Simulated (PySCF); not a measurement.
Several species in one continuum solvent.

All values: B3LYP/def2-SVPD (PySCF, non-relativistic), each on one gas-phase PBE0-D3(BJ)/def2-SVP geometry that isn't relaxed in the solvent. The solvent is an IEF-PCM continuum (cavity from Bondi-type radii × 1.2). The model holds no explicit solvent molecules, cavitation or dispersion. Spin–orbit coupling is left out although an atom past zinc is present.

**Question.** Order them by E(solvent) − E(gas) in benzene (ε = 2.271), most negative first (kJ/mol).
A. (SiH3)2PH, `[SiH3]P[SiH3]`
B. `[O-][N+](c1cc(Br)ccc1)=O`
C. `[CH3:1][CH2:2][CH2:3][OH:4]` with C1–C2–C3–O4 177°, C2–C3–O4–H 61°
D. `C#Cc1cs[cH+]s1`

**Answer.** D (-126.7), B (-11.5), C (-8.5), A (-1.5).

```
                  SMILES  charge  ΔE (kJ/mol)  polarisation term (kJ/mol)  HOMO shift (eV)  dipole gas (D)  dipole solvent (D)  atoms  lowest singlet, gas (eV)  lowest singlet, solvent (eV)
          C#Cc1cs[cH+]s1       1       -126.7                      -127.8            +2.31               –                   –     10                      3.55                          3.66
O=[N+]([O-])c1cccc(Br)c1       0        -11.5                       -12.4            +0.14            4.02                4.58     14                      3.87                          3.73
                    CCCO       0         -8.5                        -9.0            +0.02            1.75                1.95     12                      6.75                          6.89
           [SiH3]P[SiH3]       0         -1.5                        -1.7            +0.06            0.59                0.71     10                      6.02                          6.04
```

The ion comes first with 126.7 kJ/mol, the neutral species gain 11.5 at most. The polarisation term is half the interaction of the solute with the induced surface charges. No dipole is given for ions, as it depends on the origin. Singlets are vertical TDDFT energies (frozen core, non-equilibrium response), the lowest in each medium.

Cost: 8 timed runs behind this (TDDFT B3LYP/def2-SVPD; inputs of 10 to 14 atoms) took 6.3 to 77 s of wall time each (median 35 s), on one thread of AMD EPYC 9R14 or Arm Neoverse V1 (where recorded). Some hosts were shared with other jobs, which can slow a run.
